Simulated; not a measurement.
Reactions of `[SiH3]CC[SeH]`.

Calculated with an electronic-structure code (gas phase, PBE0-D4/def2-TZVP geometries, no zero-point term in ΔE). CBS: MP2 limit from def2 TZ/QZ plus the TZ coupled-cluster correction, frozen cores. This one scheme is used for every species. Functionals use def2-TZVPP. For Br, Se outer-core shells are correlated without core-valence functions, which leaves a few kJ/mol of doubt a bond. Scalar relativity is left out up to krypton. Each species was taken in one conformer, which may not be the lowest.

```tsv
reaction	MP2/CBS(def2) (kcal/mol)	PBE0-D4 (kcal/mol)	CCSD(T)/CBS(def2) (kcal/mol)
`[SiH3]CC[SeH]` + `[SiH3]Cl` → `[SiH3][SiH2]Cl` + `CC[SeH]`	-0.6	-4.4	-2.1
`[SiH3]CC[SeH]` + CH₃OH → `COC[SeH]` + `C[SiH3]`	6.2	3.9	5.1
`[SiH3]CC[SeH]` + HBr → `[SiH3]CCBr` + H₂Se	1.5	0.9	1.1
`[SiH3]CC[SeH]` + `N=COCF` → `N=COC[SeH]` + `FCC[SiH3]`	3.7	3.5	3.2
`[SiH3]CC[SeH]` + `OB(O)O[SiH3]` → `OB(O[SiH3])O[SiH3]` + `CC[SeH]`	-20.4	-18.6	-20.3
`[SiH3]CC[SeH]` + `COB(O)F` → `COB(F)O[SiH3]` + `CC[SeH]`	-23.5	-21.1	-23.4
`[SiH3]CC[SeH]` + `OB(F)F` → `FB(F)O[SiH3]` + `CC[SeH]`	-22.9	-20.5	-22.8
`[SiH3]CC[SeH]` + `FCS` → `FCSC[SiH3]` + `C[SeH]`	0.2	0.1	0.5
`[SiH3]CC[SeH]` + H₂ → H₂Se + `CC[SiH3]`	-12.5	-15.3	-14.4
`[SiH3]CC[SeH]` + `[SiH3]Br` → `[SiH3]C[SiH2]Br` + `C[SeH]`	-14.3	-14.3	-13.9
```

Largest T1 diagnostic: 0.013, for `N=COCF`.

Wall times of runs on species here: CCSD(T)/def2-TZVPP single point (26 runs), 0.1 s to 9.1 min each. They ran on 2 to 4 threads of various AMD EPYC, Arm Neoverse and Intel Xeon processors (where recorded), plus one NVIDIA H100 GPU for one of the runs. Some shared hosts and GPUs; development build.
